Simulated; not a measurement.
Species: C$_{2}$H$_{4}$Cl$_{2}$, charge 0, singlet. C2H4Cl2 (SMILES ClCCCl).
B3LYP-D3(BJ)/def2-TZVP minimum from the program:
```xyz
8

C      0.6968    -0.0646    -0.2836
C     -0.6968     0.0646     0.2836
Cl    -1.8963    -0.0884    -1.0556
Cl     1.8963     0.0884     1.0556
H      0.9115     0.7227    -1.0003
H      0.8519    -1.0350    -0.7461
H     -0.8519     1.0350     0.7461
H     -0.9115    -0.7227     1.0003
```
Charge 0, spin multiplicity 1.

Total energies in hartree. Open shells are spin-unrestricted; no spin-orbit coupling. Cores are frozen in correlated methods. No relativity. Where a partner has so few electrons that a lower coupled-cluster level is exact, that level stands in.

| species | HF/cc-pV(T+d)Z | CCSD(T)/cc-pV(T+d)Z | HF/cc-pV(Q+d)Z | CCSD(T)/cc-pV(Q+d)Z | CCSD(T)/cc-pV(D+d)Z | CCSDT(Q)/cc-pV(D+d)Z |
|---|---|---|---|---|---|---|
| 1: C2H4Cl2 (SMILES C(Cl)CCl) | -997.13711 | -997.94630 | -997.14940 | -998.01734 | -997.71164 | -997.71381 |
| 2: C (triplet) | -37.69157 | -37.78076 | -37.69331 | -37.78654 | -37.76038 | -37.76071 |
| 3: Cl (doublet) | -459.48556 | -459.67356 | -459.48916 | -459.69449 | -459.60403 | -459.60445 |
| 4: H (doublet) | -0.49981 | -0.49981 | -0.49995 | -0.49995 | -0.49928 | -0.49928 |

Task: Work out the enthalpy of formation at 298 K (by atomisation, with harmonic B3LYP-D3(BJ) thermal terms and the atoms' measured values of the G2/97 table; no spin-orbit terms) in kJ/mol: take Hartree-Fock from cc-pV(Q+d)Z, extrapolate the CCSD(T) correlation energy as X^-3 (X = 3, 4), and add CCSDT(Q) - CCSD(T) in cc-pV(D+d)Z. The further terms named in the bracket sum to +1.01513 hartree. 1 hartree = 2625.5 kJ/mol.

Result: 
Species 1: correlation (64·(-0.86794) - 27·(-0.80919))/37 = -0.91081; step -0.00217; E1 = -997.14940 + (-0.91081) + (-0.00217) = -998.06238
Species 2: correlation (64·(-0.09323) - 27·(-0.08919))/37 = -0.09618; step -0.00033; E2 = -37.69331 + (-0.09618) + (-0.00033) = -37.78982
Species 3: correlation (64·(-0.20533) - 27·(-0.18800))/37 = -0.21798; step -0.00042; E3 = -459.48916 + (-0.21798) + (-0.00042) = -459.70756
Species 4: correlation (64·(0.00000) - 27·(0.00000))/37 = 0.00000; step +0.00000; E4 = -0.49995 + (0.00000) + (+0.00000) = -0.49995
+1·E1 -2·E2 -2·E3 -4·E4 +1.01513 = -0.05269 hartree = -138.3 kJ/mol. Measured: -31.1 kcal/mol, -130.1 kJ/mol (Active Thermochemical Tables 1.112 (ions: stationary electron), as tabulated in the package chemicals); atomic spin-orbit terms, which the calculations lack, would raise the computed values. The composite differs from it by -8.2 kJ/mol; core, relativistic and spin-orbit terms are not in it.
